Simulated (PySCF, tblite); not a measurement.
Isomers of C4H8FNSi, one GFN2-xTB conformer each. Single-point energies are computed at PBE0/pcSseg-1 (PySCF, gas phase, no added dispersion term), electronic only.

| SMILES | GFN2-xTB relative energy (kcal/mol) |
| --- | --- |
| N#CCC[C@@H](F)[SiH3] | 34.6 |
| N#CC[C@H]([SiH3])CF | 33.2 |
| C=CC(=C)[Si@H](N)F | 0.0 |
| C[C@H](F)C[SiH2]C#N | 39.3 |

Conformers: `[N:1]#[C:2][CH2:3][CH2:4][C@@H:5]([F:6])[SiH3:7]` with C2–C3–C4–C5 67°, C3–C4–C5–F6 64°; `[N:1]#[C:2][CH2:3][C@H:4]([SiH3:5])[CH2:6][F:7]` with C2–C3–C4–Si5 -171°, C3–C4–C6–F7 70°; `[CH2:1]=[CH:2][C:3](=[CH2:4])[Si@H:5]([NH2:6])[F:7]` with C1–C2–C3–C4 176°, C2–C3–Si5–N6 -69°, C3–Si5–N6–H -164° and 52°; `[CH3:1][C@H:2]([F:3])[CH2:4][SiH2:5][C:6]#[N:7]` with C1–C2–C4–Si5 169°, C2–C4–Si5–C6 174°.

Problem. What does PBE0/pcSseg-1 give for the same structures?

Solution. 
| SMILES | PBE0/pcSseg-1 E (Eh) | PBE0/pcSseg-1 (kcal/mol) | GFN2-xTB (kcal/mol) | point group |
| --- | --- | --- | --- | --- |
| C=CC(=C)[Si@H](N)F | -600.86079 | 0.0 | 0.0 | C1 |
| C[C@H](F)C[SiH2]C#N | -600.80866 | 32.7 | 39.3 | C1 |
| N#CC[C@H]([SiH3])CF | -600.78175 | 49.6 | 33.2 | C1 |
| N#CCC[C@@H](F)[SiH3] | -600.77928 | 51.1 | 34.6 | C1 |

Both levels put the same isomer lowest; measured from each level's own lowest isomer, the values differ by up to 16.5 kcal/mol (N#CCC[C@@H](F)[SiH3]: 34.6 against 51.1). As drawn, the lowest has an N–H bond, an Si–F bond and a C=C bond outside aromatic rings, which the highest lacks; the highest has a C≡N group, which the lowest lacks. Neighbours under 2.5 kcal/mol apart (N#CC[C@H]([SiH3])CF and N#CCC[C@@H](F)[SiH3]) can change places with a better method, another conformer or zero-point energy.

Problem. Which frontier levels, dipoles and rotational constants go with these structures?

Solution. 
```csv
SMILES,"HOMO (eV, PBE0/pcSseg-1)",LUMO (eV),dipole (D),"A, B, C (MHz)"
C=CC(=C)[Si@H](N)F,-7.07,-1.08,2.20,"3083, 1696, 1232"
C[C@H](F)C[SiH2]C#N,-9.19,-0.32,3.89,"5600, 925.5, 830.1"
N#CC[C@H]([SiH3])CF,-9.08,0.12,3.34,"3213, 1350, 1062"
N#CCC[C@@H](F)[SiH3],-8.67,0.29,3.49,"3919, 1062, 995.4"
```

Problem. What happens when harmonic zero-point energies from GFN2-xTB frequencies are added?

Solution. 
```tsv
SMILES	ZPE (kcal/mol)	electronic (kcal/mol)	with ZPE (kcal/mol)
C=CC(=C)[Si@H](N)F	69.1	0.0	0.0
C[C@H](F)C[SiH2]C#N	68.4	32.7	32.0
N#CC[C@H]([SiH3])CF	67.3	49.6	47.8
N#CCC[C@@H](F)[SiH3]	67.1	51.1	49.2
```

The zero-point energies span 2.0 kcal/mol. The order is unchanged.

Wall times with 15 atoms in the input: PBE0/pcSseg-1 NMR shielding in PySCF (4 runs), 38 to 50 s each. They ran on one thread of Arm Neoverse N1. The times give a sense of scale. The hosts were shared with other jobs, which can slow a run.
